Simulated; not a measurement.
`CO[SiH2][SiH2]O` + `C[Se][Se]C` → `CO[SiH2][Se]C` + `C[Se][SiH2]O`  (redistribution)

Gas-phase electronic energies from the program, PBE0-D4/def2-TZVP geometries. CCSD(T)/CBS adds triple-zeta CCSD(T) − MP2 to the extrapolated MP2 energy (def2 sets, frozen cores). DFT in def2-TZVPP. B3LYP here is the variant with VWN-RPA as its local correlation; programs differ in this. For Se outer-core shells are correlated without core-valence functions, which leaves a few kJ/mol of doubt a bond. Scalar relativity is left out up to krypton. One conformer a species, not always the lowest.

| level | ΔE (kJ/mol) | difference from CCSD(T)/CBS |
| --- | --- | --- |
| r2SCAN-D4 | -119.6 | 7.0 |
| B2PLYP | -118.0 | 8.6 |
| PBE | -104.3 | 22.3 |
| r2SCAN | -119.1 | 7.5 |
| B3LYP | -108.4 | 18.2 |
| HF/def2-TZVPP | -126.1 | 0.5 |
| MP2/def2-TZVPP | -134.4 | -7.8 |
| SCS-MP2/def2-TZVPP | -127.9 | -1.3 |
| CCSD/def2-TZVPP | -124.1 | 2.5 |
| CCSD(T)/def2-TZVPP | -123.3 | 3.3 |
| HF/def2-QZVPP | -125.6 | 1.0 |
| MP2/def2-QZVPP | -136.1 | -9.5 |
| SCS-MP2/def2-QZVPP | -129.4 | -2.8 |
| HF/CBS(def2) | -125.5 | 1.1 |
| MP2/CBS(def2) | -137.7 | -11.1 |
| CCSD/CBS(def2) | -127.4 | -0.8 |
| CCSD(T)/CBS | -126.6 | 0 |

Largest T1 diagnostic among the species: 0.012.

The D4 term adds −3.3 kJ/mol with B3LYP and −1.9 kJ/mol with PBE0; it sums over pairs of atoms, weighted by their polarisabilities, and B3LYP, whose exchange is more repulsive, gets the larger term. From PBE to PBE0 (25 % exact exchange), in def2-TZVPP and without D4, ΔE moves by −9.4 kJ/mol.

CCSD(T)/CBS has its own doubt, a few kJ/mol and more with outer-core shells, so smaller differences from it don't rank the levels.

Wall times of runs on species here (10 to 13 atoms): PBE0-D4/def2-TZVPP single point (4 runs), 2.3 to 2.6 s each on 2 to 4 threads, plus one NVIDIA H100 GPU for one of the runs; PBE0-D4/def2-TZVP vibrational analysis (2 runs), 2.1 to 2.4 min each on 4 threads. They ran on various AMD EPYC, Arm Neoverse and Intel Xeon processors. The hosts and some GPUs were shared, so the times are rough. The program was a development build.
